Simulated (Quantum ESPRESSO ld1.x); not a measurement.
These are the eigenvalues of the occupied orbitals of an atom or ion with whole-number occupations (hartree). Calculated with ld1.x of Quantum ESPRESSO 7.5: scalar-relativistic Kohn-Sham, LDA (Slater exchange, Perdew-Zunger correlation), spin-polarised, spherical densities, point nucleus.

| orbital | eigenvalue |
|---|---|
| 1s up | -4044.10 |
| 1s down | -4044.09 |
| 2s up | -751.863 |
| 2s down | -751.861 |
| 2p up | -629.512 |
| 2p down | -629.509 |
| 3s up | -190.175 |
| 3s down | -190.173 |
| 3p up | -156.036 |
| 3p down | -156.034 |
| 3d up | -125.453 |
| 3d down | -125.451 |
| 4s up | -49.5218 |
| 4s down | -49.5182 |
| 4p up | -38.3623 |
| 4p down | -38.3584 |
| 4d up | -26.8132 |
| 4d down | -26.8091 |
| 4f up | -14.4397 |
| 4f down | -14.4355 |
| 5s up | -12.7150 |
| 5s down | -12.7061 |
| 5p up | -9.29636 |
| 5p down | -9.28636 |
| 5d up | -5.62287 |
| 5d down | -5.60720 |
| 6s up | -3.88213 |
| 6s down | -3.83096 |
| 6p up | -2.96183 |
| 6p down | -2.90579 |

Which element is it, and in what charge state? The configuration may be excited. Open shells, if any, are filled with parallel spins first.

Answer. Z = 90, thorium, charge +6: Th6+ in [Hg] 6p4. The list shows which subshells hold electrons but not how many an open one holds; the 1s level, -4044.1 hartree, gives Z - s = 89.9 by -(Z - s)^2/2, which with screening and relativity narrows Z to a few neighbours, and the depths of the outer levels then fix element, charge and occupations together.

The run behind this needed 1.6 s on one thread (processor not recorded).
